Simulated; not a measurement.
Calculated with an electronic-structure code (gas phase, PBE0-D4/def2-TZVP geometries, no zero-point term in ΔE). CCSD(T)/CBS is the MP2 limit (def2-TZVPP, def2-QZVPP) plus CCSD(T) − MP2 in def2-TZVPP, frozen cores. This one scheme is used for every species. Functionals use def2-TZVPP. B3LYP here is the variant with VWN-RPA as its local correlation; programs differ in this. HSE06 is defined as in plane-wave codes. For Se outer-core shells are correlated without core-valence functions, which leaves a few kJ/mol of doubt a bond. Scalar relativity is left out up to krypton. One conformer a species, not always the lowest.

`C=C(S)Cl` + H₂Se → `C=C(Cl)[SeH]` + H₂S  (substitution at a C–S bond)

Q: Is it downhill or uphill in electronic energy at CCSD(T)/CBS, and by how much? (Estimate.)

A: Computed: Nearly level: ΔE = -1.1 kJ/mol.

Q: What do these levels give: r2SCAN-D4, HSE06-D4, BHLYP-D4, ωB97X-V, B3LYP, RPA@PBE/def2-TZVPP? (An estimate is asked.)

A: Computed: r2SCAN-D4 3.1, HSE06-D4 2.7, BHLYP-D4 1.0, ωB97X-V 1.6, B3LYP 2.5, RPA@PBE/def2-TZVPP -4.3 kJ/mol.

Q: What do rigid-rotor, harmonic-oscillator terms from PBE0-D4/def2-TZVP frequencies (298.15 K, 1 bar) make of the CCSD(T)/CBS value? (An estimate is asked.)

A: The calculation gave: ΔZPE = +0.1 kJ/mol, ΔH = -0.3 kJ/mol, ΔS = 1 J/(mol·K), ΔG = -0.6 kJ/mol.

Largest T1 diagnostic among the species: 0.011.

At CCSD(T), def2-SVP lies +6.4 kJ/mol from the extrapolated value and def2-TZVPP −2.1 kJ/mol. Leaving LDA and LC-ωPBE aside and taking each functional with its dispersion term where it has one, the values, not all of them listed here, spread over 3.1 kJ/mol, from B2PLYP to r2SCAN0-D4. LDA lies +3.3 kJ/mol from PBE without D4. In def2-TZVPP, CCSD(T) changes the Hartree–Fock value by −5.4 kJ/mol (the triples alone add −0.1 kJ/mol) and MP2 changes it by −6.9 kJ/mol.

Wall times of runs on species here (3 to 7 atoms): CCSD(T)/def2-SVP single point (4 runs), 0.15 to 6 s each; LC-wPBE/def2-TZVPP single point (3 runs), 0.72 to 3.4 s each; r2SCAN0-D4/def2-TZVPP single point (4 runs), 0.55 to 7 s each; CCSD(T)/def2-QZVPP single point (2 runs), 7.5 to 8 s each; CCSD(T)/def2-TZVPP single point (4 runs), 0.3 s to 1.9 min each; PBE0-D4/def2-TZVP vibrational analysis (4 runs), 2.9 s to 2.5 min each. They ran on 2 threads of various AMD EPYC and Arm Neoverse processors (where recorded). Some hosts were shared, and the program was a development build.
